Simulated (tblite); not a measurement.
Calculated harmonic vibrations of the isolated species, GFN2-xTB (tblite), most abundant isotopes, no scaling. Against measured fundamentals such values can be off by several per cent, at times by over 20. Modes of hydrogen on phosphorus and silicon can be 10 to 20 % off. One conformer each. Thermal functions are those of the rigid rotor and harmonic oscillator, without mixing of conformers.

Problem. Order these by their zero-point energy, highest first (kcal/mol).
A. `CCCCOC(F)F`
B. `[SiH3]SC1=CC=C[SiH2]1`
C. `CC(C)(Cl)C=C=O`
D. `CSCP[SiH3]`

Solution. A (92.2), C (66.6), D (61.4), B (60.1).

```json
{"SMILES": "CCCCOC(F)F", "atoms": "18", "mass (u)": "124.07", "symmetry number": "1", "modes under 300 cm⁻¹": "6", "ZPE (kcal/mol)": "92.2", "S translation (cal/(mol K))": "40.4", "S rotation": "28.9", "S vibration": "27.5", "S": "96.8", "Cp": "33.9"}
{"SMILES": "CC(C)(Cl)C=C=O", "atoms": "14", "mass (u)": "118.02", "symmetry number": "1", "modes under 300 cm⁻¹": "6", "ZPE (kcal/mol)": "66.6", "S translation (cal/(mol K))": "40.2", "S rotation": "28.4", "S vibration": "21.3", "S": "89.9", "Cp": "31.5"}
{"SMILES": "CSCP[SiH3]", "atoms": "14", "mass (u)": "123.99", "symmetry number": "1", "modes under 300 cm⁻¹": "7", "ZPE (kcal/mol)": "61.4", "S translation (cal/(mol K))": "40.4", "S rotation": "28.4", "S vibration": "27.1", "S": "95.9", "Cp": "33.7"}
{"SMILES": "[SiH3]SC1=CC=C[SiH2]1", "atoms": "15", "mass (u)": "143.99", "symmetry number": "1", "modes under 300 cm⁻¹": "6", "ZPE (kcal/mol)": "60.1", "S translation (cal/(mol K))": "40.8", "S rotation": "29.4", "S vibration": "26.1", "S": "96.3", "Cp": "38.1"}
```

Entropies and Cp are for 298.15 K and 1 bar.

Run times: 3 of the runs behind this (GFN2-xTB harmonic vibrations; inputs of 14 to 18 atoms) took 0.38 to 1.9 s of wall time each, on one thread of various Arm Neoverse and Intel Xeon processors. The hosts were shared, so the times are rough.
